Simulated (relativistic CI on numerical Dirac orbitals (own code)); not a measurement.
# Radial parameters of Fr XIX

Method of calculation: Dirac-Coulomb-Breit CI, orbitals from a KLI potential per configuration, model QED, unscaled Slater integrals (own radial code, finite nucleus).

Slater integrals F^k, G^k are unscaled and averaged over j, outside the closed core [Kr] 4d10 4f14; ζ comes from projecting the Hamiltonian with its Breit term on Σ l·s of the shell.

- 5s2.5p6.5d: ζ(5d) = 22485 cm⁻¹; <r>(5d) = 0.8805, <r^2>(5d) = 0.8695 (bohr units).
- 5s2.5p6.5f: ζ(5f) = 2824.8 cm⁻¹; <r>(5f) = 1.027, <r^2>(5f) = 1.195 (bohr units).
- 5s2.5p5.5d2: ζ(5p) = 225760, F^2(5d,5d) = 119940, F^4(5d,5d) = 82770, F^2(5p,5d) = 124730, G^1(5p,5d) = 154600, G^3(5p,5d) = 98617, ζ(5d) = 22651 cm⁻¹; <r>(5p) = 0.7836, <r^2>(5p) = 0.6862, <r>(5d) = 0.8793, <r^2>(5d) = 0.8672 (bohr units).

Problem. Give the Racah parameters of the d shell in 5s2.5p5.5d2.

Solution. B = F²/49 − 5F⁴/441 = 1509 cm⁻¹ and C = 35F⁴/441 = 6569 cm⁻¹.

In this model ζ of a weakly bound d, f or g electron outside closed shells comes out too small, for d by up to a factor of two or three and at times with the wrong sign; that of an outer p electron is too small as well.

Averages of the first 10 configurations, taken without configuration mixing, which lowers the lowest level and can move excited configurations by several eV; other configurations of the list can lie among them:

```tsv
Configuration	Parity	States	Average energy above the lowest level (eV)
5s2.5p6.5d	even	10	5.3
5s2.5p6.5f	odd	14	111.7
5s2.5p5.5d2	odd	270	109.0
5s2.5p6.6s	even	2	93.4
5s2.5p6.5g	even	18	193.6
5s.5p6.5d2	even	90	198.6
5s2.5p6.6p	odd	6	127.3
5s2.5p5.5d.5f	even	840	214.5
5s2.5p6.6d	even	10	171.6
5s2.5p5.5d.5g	odd	1080	296.9
```

Run time: the run behind this took 2.1 s of wall time on one thread of Arm Neoverse N1. The host was shared, so the time is rough.
